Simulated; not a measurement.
Consider the ligand exchange at a Ta–C bond: `[CH3][Ta]([NH2])([F])=[S]` + NH₃ → `[NH2][Ta]([NH2])([F])=[S]` + CH₄.

Isolated molecules relaxed with PBE0-D4/def2-TZVP; ΔE leaves out vibrations. CBS: MP2 limit from def2 TZ/QZ plus the TZ coupled-cluster correction, frozen cores. This one scheme is used for every species. DFT in def2-TZVPP. B3LYP here is the variant with VWN-RPA as its local correlation; programs differ in this. def2 core potentials past Kr. For Ta outer-core shells are correlated without core-valence functions, which leaves a few kJ/mol of doubt a bond. Each species was taken in one conformer, which may not be the lowest.

```tsv
level	ΔE (kJ/mol)
PBE-D4	-102.5
B3LYP-D4	-108.0
r2SCAN0	-105.3
MP2/def2-SVP	-115.9
```

(1) What does CCSD(T)/CBS give? (Estimate.)

(2) What do rigid-rotor, harmonic-oscillator terms from PBE0-D4/def2-TZVP frequencies (298.15 K, 1 bar) make of the CCSD(T)/CBS value? (An estimate is asked.)

Largest T1 diagnostic among the species: 0.020, so the coupled-cluster value is less sure than usual.

Answers

(1) The calculation gave: -101.2 kJ/mol. The listed levels differ from it by -1.3, -6.8, -4.1, -14.7 kJ/mol.

(2) The calculation gave: ΔZPE = +0.6 kJ/mol, ΔH = -101.1 kJ/mol, ΔS = -12 J/(mol·K), ΔG = -97.6 kJ/mol.

In def2-TZVPP, CCSD(T) changes the Hartree–Fock value by +8.6 kJ/mol (the triples alone add +0.1 kJ/mol) and MP2 changes it by +6.9 kJ/mol. At CCSD(T), def2-SVP lies −12.6 kJ/mol from the extrapolated value and def2-TZVPP −0.9 kJ/mol.

CCSD(T)/CBS has its own doubt, a few kJ/mol and more with outer-core shells, so smaller differences from it don't rank the levels.

Wall-clock times of runs on species here (4 to 10 atoms): PBE0-D4/def2-TZVPP single point (4 runs), 0.25 to 4 s each; B3LYP-D4/def2-TZVPP single point (4 runs), 0.4 to 6.5 s each; PBE0-D4/def2-TZVP relaxation (4 runs), 0.85 to 31 s each; CCSD(T)/def2-TZVPP single point (4 runs), 0.55 s to 6.6 min each. They ran on 2 to 4 threads of AMD EPYC 7R13 or Arm Neoverse V1 (where recorded). Some hosts were shared, and the program was a development build.
